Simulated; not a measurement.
Series Nb(S)X3: PBE0-D4/def2-TZVP single points on relaxed structures, gas phase. Core potentials for Nb, no spin–orbit coupling. Binding counts from free atoms in the multiplicity of their measured ground term, without zero-point energy. Names give formal oxidation states. The structures are stationary points that may keep the symmetry of their start. Remarks come from the PBE and PBE0 runs and from stability tests at other levels; not every state was tested. HOMO above LUMO (over both spins in singlets and doublets, within one spin in higher multiplets; at PBE or PBE0), or a gap under 0.15 eV within one spin, warns that the state may not be the lowest or that an electron is smeared out.

```
                species  atoms    state          geometry  HOMO (eV)  LUMO (eV)  gap (eV)  vertical IE (eV)  vertical triplet (eV)  binding per atom (eV)  point group (within 0.1 Å)                                                                                  remarks
                 NbSCl3      5  singlet   PBE-D4/def2-SVP      -8.49      -3.51      4.98             10.26                   2.76                   3.86                         C3v                                gap within one spin near zero at PBE or PBE0 (+1 doublet)
                  NbSF3      5  singlet   PBE-D4/def2-SVP      -8.58      -2.96      5.62             10.75                   3.12                   4.67                         C3v                                                                                        –
     NbS(OH)3 (NbSO3H3)      8  singlet  PBE0-D4/def2-SVP      -7.69      -1.59      6.10              9.73                   3.63                   4.27                         C3v                                                                                        –
  NbS(OMe)3 (C3H9NbO3S)     17  singlet   PBE-D4/def2-SVP      -7.30      -1.36      5.93              9.08                   3.48                   4.20                           –                                gap within one spin near zero at PBE or PBE0 (+1 doublet)
 NbS(OEt)3 (C6H15NbO3S)     26  singlet   PBE-D4/def2-SVP      -7.15      -1.29      5.86              8.82                   3.47                   4.25                           –  gap within one spin near zero at PBE or PBE0 (+1 doublet), HOMO above LUMO (+1 doublet)
NbS(OiPr)3 (C9H21NbO3S)     35  singlet   PBE-D4/def2-SVP      -7.14      -1.30      5.84              8.73                   3.46                   4.28                          Cs  gap within one spin near zero at PBE or PBE0 (+1 doublet), HOMO above LUMO (+1 doublet)
```

The gap (eV) runs from 4.98 (NbSCl3) to 6.10 (NbS(OH)3). The vertical IE (eV) runs from 8.73 (NbS(OiPr)3) to 10.75 (NbSF3). The vertical triplet (eV) runs from 2.76 (NbSCl3) to 3.63 (NbS(OH)3).

Wall time of the runs, where recorded: PBE0-D4/def2-SVP relaxation (8 atoms), 10 s on 4 threads; PBE0-D4/def2-TZVP single point (20 runs, 5 to 35 atoms), 1.1 to 73 s each on 2 to 4 threads, plus one NVIDIA H100 GPU for 11 of the runs; PBE-D4/def2-SVP relaxation (5 runs, 5 to 35 atoms), 8 to 44 s each on 2 threads, plus one NVIDIA H100 GPU for 3 of the runs. They ran on 2 to 4 threads of various AMD EPYC and Arm Neoverse processors, plus one NVIDIA H100 GPU for 14 of the runs. Launch command of the longest: `dft run in.yaml --threads 2 --pin off --events-out ev --progress --plain --max-ram 4352MiB`. The times give a sense of scale, and aren't a controlled comparison. The hosts and some GPUs were shared with other jobs. The program was a development build.
